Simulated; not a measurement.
All-electron atom: Po39+ in [Kr] 4d9 (the NIST ground configuration).

Method: scalar-relativistic Kohn-Sham, LDA (Slater exchange, Perdew-Wang correlation), spin-polarised, spherical densities, finite nucleus; open shells are filled with parallel spins first (spin-orbit coupling, left out, can overturn this in heavy ions); Fermi nuclear charge, rms radius 5.5628 fm; computed with a radial shooting solver on a logarithmic mesh with Libxc functionals.

Energy parts (hartree):
part                       energy
total                 -21272.0070
kinetic                24312.4566
electron-nucleus      -50367.6600
Hartree                 5105.6791
exchange-correlation    -322.4827

Orbitals (lengths in bohr, moments of r in powers of bohr; <r^-3> diverges for s and p1/2; r(90%) holds 90 % of the orbital's charge):
orbital  occ.  eigenvalue (hartree)  r(90%)      <r>  <r^-3>      <r^2>
1s up       1             -3483.699  0.0286  0.01555       -  0.0003361
1s down     1             -3483.696  0.0286  0.01555       -  0.0003361
2s up       1             -679.0310   0.102  0.06544       -   0.005082
2s down     1             -678.9875   0.102  0.06544       -   0.005082
2p up       3             -588.6369  0.0975  0.05970   32530   0.004362
2p down     3             -588.5994  0.0975  0.05970   32530   0.004362
3s up       1             -210.5401   0.246   0.1679       -    0.03224
3s down     1             -210.5112   0.246   0.1679       -    0.03223
3p up       3             -184.7191   0.253   0.1698    7735    0.03342
3p down     3             -184.6884   0.253   0.1698    7736    0.03341
3d up       5             -159.3996   0.237   0.1537   923.6    0.02756
3d down     5             -159.3603   0.237   0.1537   923.5    0.02756
4s up       1             -89.43168   0.492   0.3466       -     0.1351
4s down     1             -89.34163   0.492   0.3466       -     0.1352
4p up       3             -80.19726   0.518   0.3619    2365     0.1482
4p down     3             -80.10908   0.518   0.3620    2364     0.1483
4d up       5             -70.31840   0.530   0.3631   272.5     0.1508
4d down     4             -70.22985   0.530   0.3632   272.4     0.1509
5s up       0             -48.74505   0.850   0.6128       -     0.4190
5s down     0             -48.70323   0.851   0.6132       -     0.4195
5p up       0             -44.74996   0.896   0.6429   957.1     0.4630
5p down     0             -44.71207   0.896   0.6433   955.6     0.4635

The highest occupied level is 4d down at -1911.1 eV. The density falls to 0.001 e/bohr^3 at r = 1.01 bohr. The spin density at the nucleus is -14.06 e/bohr^3 (1s -2.79, 2s -11.66, 3s -3.50, 4s 3.89). For comparison, the ionisation energy in NIST's Atomic Spectra Database is 1923 eV (theoretical). In exact Kohn-Sham theory the highest level is minus the ionisation energy; the functional's error, spin-orbit coupling or QED terms that a run lacks, the filling of open shells and the uncertainty of a tabulated value can all part the two.

Cost: the run behind this took 0.22 s of wall time on one thread (processor not recorded).
